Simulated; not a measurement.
Isolated molecules relaxed with PBE0-D4/def2-TZVP; ΔE leaves out vibrations. CBS: MP2 limit from def2 TZ/QZ plus the TZ coupled-cluster correction, frozen cores. DFT in def2-TZVPP. For Ge outer-core shells are correlated without core-valence functions, which leaves a few kJ/mol of doubt a bond. Scalar relativity is left out up to krypton. One conformer a species, not always the lowest.

Reaction (substitution at a C–Ge bond): `C=C[CH2][Ge]([F])([O]C)[O]C` + acetic acid → `C=CCOC(C)=O` + `C[O][GeH]([F])[O]C`

`C=C[CH2][Ge]([F])([O]C)[O]C`:

Cartesian coordinates in Å:
```
C -1.855 0.295 2.431
C -1.898 0.436 1.113
C -1.031 1.359 0.331
Ge 0.259 0.391 -0.747
F 1.309 1.546 -1.521
O -0.564 -0.542 -1.975
C 0.154 -1.428 -2.815
O 1.327 -0.721 0.097
C 2.227 -0.242 1.073
H -2.501 -0.407 2.944
H -1.174 0.878 3.044
H -2.592 -0.171 0.537
H -1.610 1.961 -0.376
H -0.474 2.041 0.977
H -0.575 -1.967 -3.421
H 0.830 -0.884 -3.483
H 0.736 -2.151 -2.235
H 2.893 0.530 0.673
H 2.837 -1.085 1.404
H 1.703 0.161 1.948
```

`CC(=O)O`:

Cartesian coordinates in Å:
```
C 0.023 0.522 0.806
C -0.006 -0.033 -0.582
O 0.006 0.607 -1.598
O -0.049 -1.379 -0.578
H -0.862 0.194 1.353
H 0.895 0.137 1.339
H 0.058 1.607 0.765
H -0.066 -1.655 -1.505
```

`C=CCOC(C)=O`:

Z-matrix (Å, degrees):
```
C
C 1 1.489
O 1 1.436 2 111.8
H 1 1.090 2 111.0 3 -117.0
H 1 1.093 2 110.6 3 121.0
C 2 1.324 1 123.4 3 118.6
H 2 1.086 1 116.0 3 -62.7
C 3 1.341 1 116.2 2 82.2
H 6 1.084 2 121.6 1 178.3
H 6 1.086 2 121.4 1 -1.2
C 8 1.497 3 110.9 1 180.0
O 8 1.202 3 123.7 1 -0.1
H 11 1.092 8 109.6 3 61.2
H 11 1.087 8 109.6 3 -178.0
H 11 1.091 8 110.1 3 -56.6
```

`C[O][GeH]([F])[O]C`:

```xyz
13

C    -1.315    0.973    1.612
O    -0.971    0.149    0.515
Ge    0.080    0.746   -0.756
F     1.452    1.435    0.058
O     0.592   -0.625   -1.700
C     1.126   -1.774   -1.064
H    -1.900    1.846    1.299
H    -1.930    0.378    2.290
H    -0.430    1.319    2.153
H    -0.515    1.812   -1.669
H     2.087   -1.556   -0.587
H     0.440   -2.176   -0.314
H     1.284   -2.529   -1.837
```

CCSD(T)/CBS gives +83.4 kJ/mol.

Question: Another level gave +81.9 kJ/mol. Which?
A. CCSD(T)/def2-TZVPP
B. MP2/def2-TZVPP
C. HF/def2-TZVPP
D. ωB97X-V/def2-TZVPP

Answer: A. CCSD(T)/def2-TZVPP 81.9, ωB97X-V 75.8, MP2/def2-TZVPP 88.9, HF/def2-TZVPP 66.2 kJ/mol.

Largest T1 diagnostic among the species: 0.015.

The D4 term adds +6.1 kJ/mol with B3LYP and +3.9 kJ/mol with PBE0; it sums over pairs of atoms, weighted by their polarisabilities, and B3LYP, whose exchange is more repulsive, gets the larger term. In def2-TZVPP, CCSD(T) changes the Hartree–Fock value by +15.7 kJ/mol (the triples alone add +0.4 kJ/mol) and MP2 changes it by +22.7 kJ/mol.

B3LYP here is the variant with VWN-RPA as its local correlation; programs differ in this.

CCSD(T)/CBS has its own doubt, a few kJ/mol and more with outer-core shells, so smaller differences from it don't rank the levels.

Wall times of runs on species here (8 to 20 atoms): PBE0-D4/def2-TZVPP single point (4 runs), 1.1 to 8.5 s each on 2 to 5 threads, plus one NVIDIA H100 GPU for 3 of the runs; wB97X-V/def2-TZVPP single point (4 runs), 2.8 to 9.5 s each on 2 to 5 threads, plus one NVIDIA H100 GPU for 3 of the runs; CCSD(T)/def2-TZVPP single point (4 runs), 7.5 to 44 s each on 2 to 5 threads, plus one NVIDIA H100 GPU for 3 of the runs; PBE0-D4/def2-TZVP vibrational analysis, 43 s on 2 threads; PBE0-D4/def2-TZVP relaxation (4 runs), 19 s to 1.8 min each on 2 to 5 threads, plus one NVIDIA H100 GPU for 3 of the runs. The processor was AMD EPYC 7R13 (where recorded). Some hosts and some GPUs were shared, and the program was a development build.
